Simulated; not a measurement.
Geometry (Å), basis def2-TZVPD:
```xyz
3

Zn    -0.11419     0.63407     0.80276
I     -0.16328     1.65911    -1.70722
I      0.22792    -2.01802     1.25283
```

Output of a run of the program:

```
WARN dft: RAYON_NUM_THREADS=1 ignored (pool sized by the plan → 1); use --threads N
Functional definition: B97M-V
integrals: 0.13 GiB planned
1292 factors; their error is unknown
mean field: 1.06 GiB planned
mean field evaluation 1: about -64614.4911 eV, gradient 2.4e1 eV
mean field evaluation 2: about -64610.5083 eV, gradient 5.5e1 eV
mean field evaluation 4: about -64615.9119 eV, gradient 1.4e0 eV
mean field evaluation 8: about -64615.9191 eV, gradient 4.1e-2 eV
mean field evaluation 16: about -64615.8721 eV, gradient 2.9e-5 eV
mean field -64615.87214325 eV, -2374.5895030533 hartree, gradient 2.9e-5 eV, S^2 0.752424; 0 other end points of the search recorded, 0 dependent functions left out
the calculation of the forces begins
reference -64615.87222938 eV, -2374.5895062186 hartree; 41, 40 occupied and 128, 129 virtual orbitals, 1292 factors
Total energy: -64615.87222938 eV, -2374.5895062186 hartree
Atom 0 at    -0.114190     0.634067     0.802762 Å, force     0.010291    -0.057143    -0.072346 eV/Å
Atom 1 at    -0.163280     1.659112    -1.707223 Å, force     0.001517    -0.034050     0.086583 eV/Å
Atom 2 at     0.227916    -2.018018     1.252830 Å, force    -0.011808     0.091193    -0.014237 eV/Å
Dipole moment:    -0.006589     0.036587     0.046321 e Å
```

### Question
Write an input that produces this run.

### Answer
Several could match; the one computed here: 
Input:
```yaml
crystal:
  periodic: [false, false, false]
  atoms:
    - {symbol: Zn, position_ang: [-0.11419047, 0.63406690, 0.80276160]}
    - {symbol: I, position_ang: [-0.16328001, 1.65911186, -1.70722325]}
    - {symbol: I, position_ang: [0.22791613, -2.01801765, 1.25282989]}
basis:
  gaussian:
    orbitals: def2-TZVPD
hamiltonian:
  xc: {name: B97M-V}
total_charge: -1
magnetization: {spin_polarized: true, initial_magnetization: 1}
output: {forces: true}
```
